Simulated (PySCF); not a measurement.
# SiGeH6NO2F

SiGeH6NO2F is a small molecule, neutral, singlet. The structure, one conformer, was relaxed in the gas phase by PBE0-D3(BJ)/def2-SVP. No frequency run checks that it is a minimum.

SMILES: [OH][Ge]([OH])([F])[NH][SiH3]

```
atom   x (Å)   y (Å)   z (Å)
 Ge1   0.487   0.088  -0.994
  N2  -0.598   0.713   0.276
 Si3  -0.811   0.022   1.871
  O4   0.896  -1.568  -0.578
  O5  -0.281   0.326  -2.550
  F6   2.033   0.882  -1.102
  H7  -1.259   1.419  -0.034
  H8  -1.423   1.079   2.731
  H9   0.520  -0.370   2.415
 H10  -1.707  -1.174   1.889
 H11   1.845  -1.734  -0.625
 H12   0.341   0.292  -3.286
```

Shieldings: GIAO PBE0/pcSseg-1. Shifts are against computed references at the same level: H TMS (σ 31.27 ppm), Si TMS (σ 352.0 ppm). Core levels by delta-SCF with SCAN, pcX-2 on the ionised atom and pcseg-1 elsewhere, spin-free X2C (2p3/2 is the spin-free 2p value less a third of a first-order spin-orbit splitting); from the vacuum level, for chosen atoms.

Question: Give the NMR and core-level values of the distinct atoms.

Answer: 
```
    atoms          bonded to  σ (ppm)  δ (ppm)  core level (eV)
      Ge1    1 F + 1 N + 2 O   1334.2        -                -
       N2  1 Ge + 1 Si + 1 H    253.0        -        1s 404.81
      Si3          1 N + 3 H    400.9    -48.9     2p3/2 107.33
       O4         1 Ge + 1 H    286.6        -        1s 538.73
       O5         1 Ge + 1 H    283.8        -        1s 538.78
       F6               1 Ge    322.3        -        1s 691.52
       H7                1 N    30.80     0.47                -
H8 H9 H10               1 Si    26.49     4.78                -
      H11                1 O    29.85     1.42                -
      H12                1 O    29.77     1.50                -
```

Values are those of this one static structure, with the three H of a rotating XH3 group averaged; atoms that internal rotation interchanges would show their mean in an NMR spectrum.

Question: By CAM-B3LYP/def2-SVPD (TDDFT singlets, Tamm-Dancoff triplets, ionisation by delta-SCF), where does absorption start, and what does vertical ionisation take?

Answer: The lowest singlet lies at 6.46 eV (f 0.012), the strongest of the first 6 at 8.03 eV (f 0.100), the lowest triplet at 6.06 eV; vertical ionisation takes 10.31 eV.

Shieldings and excitations lack spin-orbit coupling, which matters at and next to atoms heavier than Zn.

Cost: 3 timed runs behind this (inputs of 12 atoms) took 27 to 65 s of wall time each, on one thread of Intel Xeon Platinum 8488C. Of these: PBE0/pcSseg-1 NMR shielding, 27 s; TDDFT CAM-B3LYP/def2-SVPD, 65 s. The times give a sense of scale, and aren't a controlled comparison. The hosts were shared with other jobs.
